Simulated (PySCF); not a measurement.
Compound: C6H5FSi2.
Cartesian coordinates in Å at the GFN2-xTB level; atoms count from 1:
```
atom  x, y, z in Å
C1    -3.507   -0.168    1.163
C2    -2.428   -0.057    0.639
C3    -1.189    0.025    0.002
C4    -0.265    0.998    0.182
Si5    1.167    0.491   -0.953
F6     1.455    1.570   -2.139
C7     2.807    0.319   -0.118
C8     3.869    0.162    0.424
Si9   -0.426   -1.171   -1.298
H10   -4.443   -0.247    1.631
H11   -0.399    1.831    0.857
H12    4.801    0.044    0.897
H13   -0.221   -2.531   -0.786
H14   -1.221   -1.267   -2.528
```

Computed, not measured: TDDFT CAM-B3LYP/def2-SVPD, vertical, gas phase, core orbitals frozen in the response in PySCF.

| state | E (eV) | E (kJ/mol) | λ (nm) | f | main configurations (H = HOMO, L = LUMO) |
| --- | --- | --- | --- | --- | --- |
| S1 | 4.62 | 446 | 268.3 | 0.0003 | H-1→L (79%), H-2→L (12%) |
| S2 | 5.20 | 502 | 238.4 | 0.204 | H→L (82%) |
| S3 | 5.35 | 516 | 231.8 | 0.0002 | H-2→L (75%), H-1→L (12%) |
| S4 | 5.92 | 571 | 209.4 | 0.0098 | H-3→L+1 (28%), H-4→L (11%), H-2→L+1 (10%) |
| S5 | 6.08 | 587 | 203.9 | 0.044 | H-3→L (25%), H-1→L+1 (11%), H-3→L+2 (10%) |
| S6 | 6.10 | 589 | 203.2 | 0.0073 | H-3→L+1 (15%), H→L+1 (14%), H-4→L (11%) |
| S7 | 6.23 | 601 | 199.0 | 0.0028 | H→L+2 (42%), H-3→L+1 (11%) |
| S8 | 6.47 | 625 | 191.5 | 0.012 | H-5→L (71%) |

Triplets (Tamm–Dancoff): T1 3.37 eV, H→L (86%); T2 4.33 eV, H-1→L (76%), H-2→L (14%); T3 4.89 eV, H-1→L+1 (13%), H-2→L+1 (12%), H-4→L+1 (11%).

The lowest singlet comes at 268 nm (446 kJ/mol) in the ultraviolet; it is dark (f under 0.0005); its leading configuration is HOMO-1→LUMO (79%). The strongest level in the table is S2 at 5.20 eV (238 nm, f = 0.204). Löwdin shares by element: HOMO carbon 85% or more; LUMO carbon 68% or more (atoms not listed hold the other 32%). The listed states span 1.85 eV. Orbital energies (eV): HOMO-3 -10.11, HOMO-2 -9.57, HOMO-1 -9.02, HOMO -8.81, LUMO -0.73, LUMO+1 0.22, LUMO+2 0.57. Of the 8 states listed, 3 reach f = 0.01 and 2 stay under 0.0005. Only the lowest 8 singlets were computed, as vertical energies without vibronic structure.

Cost: the TDDFT CAM-B3LYP/def2-SVPD run behind this (14 atoms in its input) took 2.1 min on one thread of Arm Neoverse N1, with a peak memory of 1.1 GiB. The host was shared, so the time is rough.
